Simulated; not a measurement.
Reactions of `[SiH3][BH][GeH2][Cl]`.

Gas-phase electronic energies from the program, PBE0-D4/def2-TZVP geometries. CCSD(T)/CBS is the MP2 limit (def2-TZVPP, def2-QZVPP) plus CCSD(T) − MP2 in def2-TZVPP, frozen cores. This one scheme is used for every species. Functionals use def2-TZVPP. def2 core potentials past Kr. For Ge, Se, Te outer-core shells are correlated without core-valence functions, which leaves a few kJ/mol of doubt a bond. Scalar relativity is left out up to krypton. One conformer a species, not always the lowest.

| reaction | B2PLYP (kcal/mol) | r2SCAN-D4 (kcal/mol) | CCSD(T)/CBS(def2) (kcal/mol) |
| --- | --- | --- | --- |
| `[SiH3][BH][GeH2][Cl]` + `OB(O)O` → `OB(O)O[SiH3]` + `[BH2][GeH2][Cl]` | -24.5 | -21.7 | -23.3 |
| `[SiH3][BH][GeH2][Cl]` + `F[SiH](Cl)Cl` → `F[SiH](Cl)[GeH2][Cl]` + `[SiH3]BCl` | 0.0 | 0.3 | 1.2 |
| `[SiH3][BH][GeH2][Cl]` + `CC(C)=N` → `CC(C)=N[SiH3]` + `[BH2][GeH2][Cl]` | -9.5 | -8.0 | -8.5 |
| `[SiH3][BH][GeH2][Cl]` + `CC[TeH]` → `CC[Te][SiH3]` + `[BH2][GeH2][Cl]` | -16.3 | -15.4 | -16.7 |
| `[SiH3][BH][GeH2][Cl]` + CH₃NH₂ → `CNB[SiH3]` + `[Cl][GeH3]` | -40.2 | -39.4 | -38.1 |
| `[SiH3][BH][GeH2][Cl]` + `CC[SiH](O)F` → `O[SiH](F)C[SiH3]` + `C[BH][GeH2][Cl]` | -20.0 | -20.4 | -19.7 |
| `[SiH3][BH][GeH2][Cl]` + `OCS` → `[SiH3]BOCS` + `[Cl][GeH3]` | -38.0 | -36.4 | -35.4 |
| `[SiH3][BH][GeH2][Cl]` + `CC[Se]C` → `C[Se]B[SiH3]` + `C[CH2][GeH2][Cl]` | -34.1 | -34.8 | -34.4 |
| `[SiH3][BH][GeH2][Cl]` + `OCF` → `FCOB[SiH3]` + `[Cl][GeH3]` | -31.8 | -30.7 | -29.9 |
| `[SiH3][BH][GeH2][Cl]` + `N[SiH3]` → `[SiH3]BN[SiH3]` + `[Cl][GeH3]` | -33.8 | -33.1 | -32.5 |

Largest T1 diagnostic: 0.014, for `[SiH3]BOCS`.

Wall times of runs on species here (5 to 14 atoms): PBE0-D4/def2-TZVPP single point (26 runs), 0.6 to 13 s each; PBE0-D4/def2-TZVP vibrational analysis (20 runs), 14 s to 6.1 min each. They ran on 2 to 4 threads of various AMD EPYC, Arm Neoverse and Intel Xeon processors (where recorded). Some hosts were shared, and the program was a development build.
